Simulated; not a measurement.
Isomers of C2H7AlTe, relaxed with PBE0-D4/def2-TZVP; electronic energies, one conformer each and not always the lowest. Functionals use def2-TZVPP; CBS adds triple-zeta CCSD(T) − MP2 to the MP2 limit of def2-TZVPP and def2-QZVPP.

Elements past krypton have def2 core potentials. Outer-core shells of Te are correlated without core-valence functions. Spin–orbit coupling is left out.

Q: Order them by energy at frozen-core CCSD(T)/CBS, lowest first. (An estimate is asked.)
A. `[CH3][AlH][CH2][TeH]`
B. `[AlH2][CH2]C[TeH]`
C. `[CH3][Al]([CH3])[TeH]`
D. `C[CH2][AlH][TeH]`

A: C (0.0 kcal/mol), D (14.7 kcal/mol), A (33.1 kcal/mol), B (54.0 kcal/mol).

Q: How do ωB97M-V, r2SCAN-D4, B3LYP-D4, B2PLYP place them (kcal/mol, against `[CH3][Al]([CH3])[TeH]`)? (Best estimate.)

A: the program gave:
| isomer | ωB97M-V | r2SCAN-D4 | B3LYP-D4 | B2PLYP |
| --- | --- | --- | --- | --- |
| `[AlH2][CH2]C[TeH]` | 54.4 | 56.4 | 53.1 | 54.3 |
| `[CH3][AlH][CH2][TeH]` | 34.1 | 34.2 | 33.8 | 34.7 |
| `C[CH2][AlH][TeH]` | 14.8 | 15.5 | 14.4 | 14.9 |

B3LYP here is the variant with VWN-RPA as its local correlation; programs differ in this.

Wall times of runs on species here (11 atoms): PBE0-D4/def2-TZVPP single point (4 runs), 2.5 to 3.4 s each; CCSD(T)/def2-TZVPP single point (4 runs), 2.7 to 3.5 min each. They ran on 4 threads of Arm Neoverse V1 or Arm Neoverse V2. The hosts were shared, and the program was a development build.
